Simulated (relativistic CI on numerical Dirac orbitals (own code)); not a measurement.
**Line list: Forbidden lines, Md LIV**

Method of calculation: Dirac-Coulomb-Breit CI, orbitals from a KLI potential per configuration, model QED (radiative potential, 1s self-energy scaled to tabulated hydrogen-like ionisation energies), unscaled Slater integrals (own radial code, finite nucleus).

CI space (outside the closed core [Ar] 3d10): 4s²4p⁶4d¹⁰4f², 4s²4p⁶4d⁹4f³, 4s²4p⁵4d¹⁰4f³, 4s²4p⁶4d¹⁰4f5s, 4s²4p⁶4d¹⁰4f5p, 4s4p⁶4d¹⁰4f³, 4s²4p⁶4d¹⁰5s², 4s²4p⁶4d⁹4f²5s, 4s²4p⁶4d¹⁰4f5d, 4s²4p⁶4d¹⁰5s5p, 4s²4p⁶4d⁹4f²5p, 4s²4p⁶4d¹⁰4f5f, 4s²4p⁶4d¹⁰4f5g, 4s²4p⁶4d¹⁰5p5d, 4s²4p⁶4d¹⁰4f6s, 4s²4p⁵4d¹⁰4f²5s, 4s²4p⁶4d¹⁰4f6p, 4s²4p⁶4d¹⁰4f6f, 4s4p⁶4d¹⁰4f²5s, 4s²4p⁶4d¹⁰4f7p, 4s²4p⁶4d¹⁰4f7f, 4s²4p⁶4d¹⁰5p², 4s²4p⁶4d⁹5s5p², 4s²4p⁶4d¹⁰5s5d, 4s²4p⁶4d⁹5s²5d, 4p⁶4d¹⁰4f⁴, 4p⁶4d⁹4f⁵, 4p⁵4d¹⁰4f⁵, 4p⁶4d⁹4f⁴5s, 4s²4p⁶4d¹⁰5d², 4s²4p⁶4d⁹5s5d². Double excitations out of closed p, d and f shells are left out; levels of such configurations are missing from the list, as are those of other unlisted configurations, and high levels can miss mixing partners. These lack a partner that the ground configuration has and come out too high: 4s²4p⁶4d⁹4f²5p, 4s²4p⁵4d¹⁰4f²5s.

```
λ vac (Å)                    Lower                     Upper  Type   A (s⁻¹)        gf  Branching (%)
   32.718    4s²4p⁶4d¹⁰4f² ¹I6 [7]   4s²4p⁶4d⁹4f³ ³K°8 [168]    M2  6.31e+04  1.72e-07           36.2
   33.369    4s²4p⁶4d¹⁰4f² ¹I6 [7]   4s²4p⁶4d⁹4f³ ³K°8 [152]    M2  1.73e+05  4.92e-07           59.3
   33.637    4s²4p⁶4d¹⁰4f² ¹I6 [7]   4s²4p⁶4d⁹4f³ ³K°8 [140]    M2  2.11e+04  6.07e-08           16.8
   34.184    4s²4p⁶4d¹⁰4f² ¹I6 [7]   4s²4p⁶4d⁹4f³ ³K°8 [123]    M2  4.74e+04  1.41e-07           25.3
   324.82    4s²4p⁶4d¹⁰4f² ³P1 [9]    4s²4p⁶4d¹⁰4f² ¹S0 [13]    M1  4.24e+05  6.71e-06           99.8
   362.82    4s²4p⁶4d¹⁰4f² ³F3 [6]    4s²4p⁶4d¹⁰4f² ¹D2 [12]    M1  5.64e+04  5.56e-06           24.5
   381.89   4s²4p⁶4d⁹4f³ ⁵L°8 [34]   4s²4p⁶4d⁹4f³ ³K°8 [112]    M1  5.16e+04  1.92e-05           27.2
   415.16    4s²4p⁶4d¹⁰4f² ³F2 [2]     4s²4p⁶4d¹⁰4f² ³P2 [8]    M1  9.75e+04  1.26e-05           98.2
   425.06    4s²4p⁶4d¹⁰4f² ³H5 [4]    4s²4p⁶4d¹⁰4f² ³F4 [11]    M1  1.28e+04  3.13e-06            6.0
   431.17    4s²4p⁶4d¹⁰4f² ³H5 [4]    4s²4p⁶4d¹⁰4f² ³H6 [10]    M1  1.80e+05  6.51e-05           87.3
   446.70    4s²4p⁶4d¹⁰4f² ³H4 [1]     4s²4p⁶4d¹⁰4f² ¹G4 [5]    M1  5.68e+04  1.53e-05           99.9
   447.04   4s²4p⁶4d⁹4f³ ³L°9 [72]  4s²4p⁶4d⁹4f³ ³M°10 [155]    M1  5.48e+04  3.45e-05           78.6
   458.91  4s²4p⁶4d⁹4f³ ³M°10 [48]  4s²4p⁶4d⁹4f³ ³N°11 [117]    M1  6.59e+04  4.78e-05           99.2
   459.34    4s²4p⁶4d¹⁰4f² ³P2 [8]    4s²4p⁶4d¹⁰4f² ¹D2 [12]    M1  1.34e+05  2.13e-05           58.5
   463.59   4s²4p⁶4d⁹4f³ ³L°8 [56]   4s²4p⁶4d⁹4f³ ⁵K°9 [124]    M1  4.27e+04  2.62e-05           28.4
   467.87   4s²4p⁶4d⁹4f³ ⁵K°7 [37]    4s²4p⁶4d⁹4f³ ⁵K°8 [99]    M1  2.02e+05  1.12e-04           86.8
   468.89   4s²4p⁶4d⁹4f³ ³L°8 [56]   4s²4p⁶4d⁹4f³ ³K°8 [123]    M1  4.59e+04  2.57e-05           24.5
   469.78    4s²4p⁶4d¹⁰4f² ¹G4 [5]    4s²4p⁶4d¹⁰4f² ³F4 [11]    M1  9.34e+04  2.78e-05           43.3
   477.54    4s²4p⁶4d¹⁰4f² ³F3 [6]    4s²4p⁶4d¹⁰4f² ³F4 [11]    M1  1.09e+05  3.34e-05           50.4
   482.48   4s²4p⁶4d⁹4f³ ³L°7 [49]   4s²4p⁶4d⁹4f³ ³K°8 [112]    M1  8.77e+04  5.20e-05           46.2
   496.35    4s²4p⁶4d¹⁰4f² ³H4 [1]     4s²4p⁶4d¹⁰4f² ³H5 [4]    M1  1.70e+05  6.91e-05          100.0
   502.05   4s²4p⁶4d⁹4f³ ⁵L°8 [34]    4s²4p⁶4d⁹4f³ ⁵L°9 [89]    M1  2.21e+05  1.58e-04           88.1
   538.61   4s²4p⁶4d⁹4f³ ³M°9 [43]  4s²4p⁶4d⁹4f³ ⁵L°10 [100]    M1  5.69e+04  5.19e-05           46.9
   541.38    4s²4p⁶4d¹⁰4f² ³P1 [9]    4s²4p⁶4d¹⁰4f² ¹D2 [12]    M1  3.84e+04  8.43e-06           16.7
   546.57    4s²4p⁶4d¹⁰4f² ³F2 [2]     4s²4p⁶4d¹⁰4f² ³F3 [6]    M1  1.06e+05  3.31e-05           94.4
   583.70  4s²4p⁶4d⁹4f³ ³M°10 [48]  4s²4p⁶4d⁹4f³ ⁵L°10 [100]    M1  6.30e+04  6.76e-05           52.0
   603.31   4s²4p⁶4d⁹4f³ ³L°7 [18]    4s²4p⁶4d⁹4f³ ⁵L°8 [34]    M1  1.39e+05  1.29e-04          100.0
   629.08   4s²4p⁶4d⁹4f³ ³M°9 [43]    4s²4p⁶4d⁹4f³ ⁵L°9 [89]    M1  2.83e+04  3.19e-05           11.3
   642.28    4s²4p⁶4d¹⁰4f² ³P0 [3]     4s²4p⁶4d¹⁰4f² ³P1 [9]    M1  4.90e+04  9.09e-06           71.7
   649.83    4s²4p⁶4d¹⁰4f² ¹I6 [7]    4s²4p⁶4d¹⁰4f² ³H6 [10]    M1  2.60e+04  2.14e-05           12.7
```

Terms are leading LS components. Brackets give the number of a level in order of energy, since labels repeat. The list gives strong lines, with weight on those to low levels, among the lowest 400 of 7269 levels, so that lines to higher ones, which can be the strongest, are missing. Levels whose partners in the same complex of configurations lie outside the list can be far off, and so can their lines. Rates are taken at the computed energies, electric ones in the length gauge.

At this charge energies of transitions that change n are usually good to better than 1 %, and those within a shell (Δn = 0) to a few per cent.

(1) From the table, what is the radiative lifetime of 4s²4p⁶4d¹⁰4f² ¹D2?

## Answers

(1) The listed rates from this level add up to about 2.29e+05 s⁻¹, 100 % of its decay; with all channels τ = 4.35e-06 s.

LS names give the leading component of a level, which can be under half, so a name can repeat, a term be missing and a line seem to break the LS rules.

Timing: the calculation behind this took 9 s of wall time on one thread of Arm Neoverse V2. The host was shared with other jobs, which can slow a run.
